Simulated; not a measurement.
Species: Ru III. Configuration: [Kr] 4d6. Calculated with a radial shooting solver on a logarithmic mesh with Libxc functionals: scalar-relativistic Kohn-Sham, r2SCAN, spin-polarised, spherical densities, finite nucleus; open shells are filled with parallel spins first (spin-orbit coupling, left out, can overturn this in heavy ions); meta-GGA in the generalised Kohn-Sham scheme; Fermi nuclear charge, rms radius 4.4809 fm.

Normalised radial functions P(r) = r R(r), r in bohr:

r         4s down    4p up  5s down
0.002328   0.0816   0.0026   0.0273
0.003105   0.1034   0.0044   0.0345
0.004141   0.1292   0.0073   0.0431
0.00548    0.1578   0.0121   0.0527
0.007308   0.1892   0.0201   0.0632
0.009748   0.2191   0.0329   0.0731
0.0129     0.2406   0.0526   0.0803
0.0172     0.2453   0.0834   0.0818
0.02294    0.2186   0.1280   0.0729
0.03036    0.1487   0.1864   0.0495
0.04049    0.0228   0.2584   0.0074
0.054     -0.1487   0.3283  -0.0499
0.07145   -0.3171   0.3650  -0.1060
0.0953    -0.4082   0.3248  -0.1359
0.1271    -0.3157   0.1610  -0.1039
0.1682    -0.0117  -0.1156  -0.0011
0.2243     0.4034  -0.4252   0.1371
0.2992     0.6308  -0.5657   0.2069
0.3958     0.4074  -0.3676   0.1188
0.528     -0.2459   0.1653  -0.1102
0.7042    -0.9222   0.7645  -0.3082
0.9392    -1.1550   1.0700  -0.2708
1.243     -0.8910   0.9443   0.0232
1.657     -0.4475   0.5718   0.4064
2.211     -0.1425   0.2351   0.6519
2.925     -0.0278   0.0635   0.6460
3.901     -0.0026   0.0092   0.4281
5.203     -0.0001   0.0006   0.1822
6.885     0.0000   0.0000   0.0479
9.182     0.0000   0.0000   0.0063

4s down: eigenvalue -96.463 eV, 3 radial nodes at r = 0.0422, 0.170, 0.480 bohr, <r> = 1.02 bohr, 90 % of the charge inside 1.48 bohr. 4p up: eigenvalue -69.275 eV, 2 radial nodes at r = 0.151, 0.488 bohr, <r> = 1.13 bohr, 90 % of the charge inside 1.66 bohr. 5s down (empty): eigenvalue -17.053 eV, 4 radial nodes at r = 0.0422, 0.169, 0.465, 1.22 bohr, <r> = 2.86 bohr, 90 % of the charge inside 4.15 bohr.

The run behind this took 0.24 s (wall time) on one thread (processor not recorded).
